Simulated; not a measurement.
Consider the substitution at a C–Si bond: `[SiH3]C1=CS1` + NH₃ → `NC1=CS1` + SiH₄.

Isolated molecules relaxed with PBE0-D4/def2-TZVP; ΔE leaves out vibrations. CBS: MP2 limit from def2 TZ/QZ plus the TZ coupled-cluster correction, frozen cores. This one scheme is used for every species. Functionals use def2-TZVPP. B3LYP here is the variant with VWN-RPA as its local correlation; programs differ in this. One conformer a species, not always the lowest.

Question: Is it downhill or uphill in electronic energy at CCSD(T)/CBS, and by how much? (Best estimate.)

Answer: The calculation gave: Uphill: ΔE = +0.75 eV.

Question: What do these levels give: LDA (SPW92), PBE-D4, BLYP-D4, B3LYP-D4, ωB97M-V, BHLYP, RPA@PBE/def2-TZVPP, SCS-MP2/def2-TZVPP, CCSD(T)/def2-TZVPP, HF/def2-QZVPP, MP2/def2-QZVPP, HF/CBS(def2)? (An estimate is asked.)

Answer: Computed: LDA (SPW92) 0.35, PBE-D4 0.53, BLYP-D4 0.59, B3LYP-D4 0.59, ωB97M-V 0.61, BHLYP 0.57, RPA@PBE/def2-TZVPP 0.69, SCS-MP2/def2-TZVPP 0.72, CCSD(T)/def2-TZVPP 0.71, HF/def2-QZVPP 0.61, MP2/def2-QZVPP 0.75, HF/CBS(def2) 0.61 eV.

Question: What do rigid-rotor, harmonic-oscillator terms from PBE0-D4/def2-TZVP frequencies (298.15 K, 1 bar) make of the CCSD(T)/CBS value? (An estimate is asked.)

Answer: Computed: ΔZPE = -0.05 eV, ΔH = +0.68 eV, ΔS = -15 J/(mol·K), ΔG = +0.72 eV.

Largest T1 diagnostic among the species: 0.013.

At CCSD(T), def2-SVP lies −0.27 eV from the extrapolated value and def2-TZVPP −0.04 eV. In def2-TZVPP, CCSD(T) changes the Hartree–Fock value by +0.11 eV (the triples alone add +0.01 eV) and MP2 changes it by +0.13 eV.

Wall times of runs on species here (4 to 8 atoms): CCSD(T)/def2-SVP single point (4 runs), 0.15 to 2.5 s each; B3LYP-D4/def2-TZVPP single point (4 runs), 0.65 to 5.5 s each; CCSD(T)/def2-QZVPP single point (2 runs), 10 to 12 s each; PBE0-D4/def2-TZVP vibrational analysis (4 runs), 7.5 s to 2.1 min each. They ran on 2 threads of AMD EPYC 7R13 or Arm Neoverse V1 (where recorded). Some hosts were shared, so the times are rough. The program was a development build.
